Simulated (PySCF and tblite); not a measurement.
Values are calculated unless marked as measured or tabulated.
# Dynamics report: rotation

System: C6H4N2O2, numbered as in [CH3:1]/[C:2]([C:3](=[O:4])[C:5]#[N:6])=[C:7](/[OH:8])[C:9]#[N:10].

Motion: rotation about the C7–O8 bond (torsion C2–C7–O8–H from 0° to 180°, rising). Geometries: GFN2-xTB; energies: PBE0/pcSseg-1 + D3(BJ); zero-point and thermal terms from GFN2-xTB harmonic modes (soft modes blended into free rotors). Rate constants are transition-state-theory values, counting equivalent paths, without tunnelling. (PySCF 2.14 with density fitting, tblite 0.8.)

```json
{"point": "start", "symmetry": "Cs", "E(GFN2) kcal/mol": "0.0", "E(DFT) kcal/mol": "0.0", "ZPE change kcal/mol": "0.00", "lowest mode cm⁻¹": "57", "dipole D": "0.28"}
{"point": "saddle", "symmetry": "C1", "E(GFN2) kcal/mol": "13.7", "E(DFT) kcal/mol": "15.2", "ZPE change kcal/mol": "-0.93", "lowest mode cm⁻¹": "523i", "dipole D": "1.64"}
{"point": "end", "symmetry": "Cs", "E(GFN2) kcal/mol": "8.4", "E(DFT) kcal/mol": "11.6", "ZPE change kcal/mol": "-0.10", "lowest mode cm⁻¹": "38", "dipole D": "2.94"}
```

- Electronic barrier: 15.2 kcal/mol
- Barrier with zero-point energy: 14.3 kcal/mol
- ΔH‡ (298 K): 14.4 kcal/mol
- ΔS‡ (298 K, symmetry apart): 1.3 cal/(mol K)
- Paths: 2 equivalent paths
- End point: a different minimum
- Mean lifetime of the start against this motion at 298 K: 1.6 ms
- Launched as `OMP_NUM_THREADS=1 python ens_run.py task.json out`

| T/K | ΔG‡ kcal/mol | k s⁻¹ | ΔG kcal/mol | k back s⁻¹ |
| --- | --- | --- | --- | --- |
| 150 | 14.2 | 1.3×10⁻⁸ | 11.4 | 4.6×10⁸ |
| 200 | 14.1 | 0.0029 | 11.3 | 6.5×10⁹ |
| 250 | 14.1 | 5 | 11.2 | 3.3×10¹⁰ |
| 298 | 14.0 | 643 | 11.2 | 9.6×10¹⁰ |
| 350 | 14.0 | 2.7×10⁴ | 11.1 | 2.2×10¹¹ |
| 400 | 13.9 | 4.1×10⁵ | 11.0 | 4×10¹¹ |
| 500 | 13.8 | 1.9×10⁷ | 10.8 | 9.3×10¹¹ |

ΔG and ΔG‡ leave out symmetry numbers and mirror images; rates count paths: 2 out, 2 back.
